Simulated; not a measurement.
The numbers below are computed, except where a source is named.
Species: Cs2+. Configuration: [Kr] 4d10 5s2 5p5 (the NIST ground configuration). Level of theory: Dirac Kohn-Sham, PBE, spin-unpolarised, spherical densities, finite nucleus; open shells are shared between the two j in proportion to 2j + 1; Fermi nuclear charge, rms radius 4.8041 fm (a radial shooting solver on a logarithmic mesh with Libxc functionals).

X-ray form factor f0, the Fourier transform of the density (f0(0) = 53):

sin(theta)/lambda (1/angstrom),f0 (electrons)
0.05,52.217
0.1,50.084
0.15,47.124
0.2,43.898
0.25,40.794
0.3,37.987
0.4,33.264
0.5,29.375
0.6,26.067
0.8,21.080
1,17.902
1.25,15.172
1.5,12.833
2,8.886

Timing: the run behind this took 0.09 s (wall time) on one thread (processor not recorded).
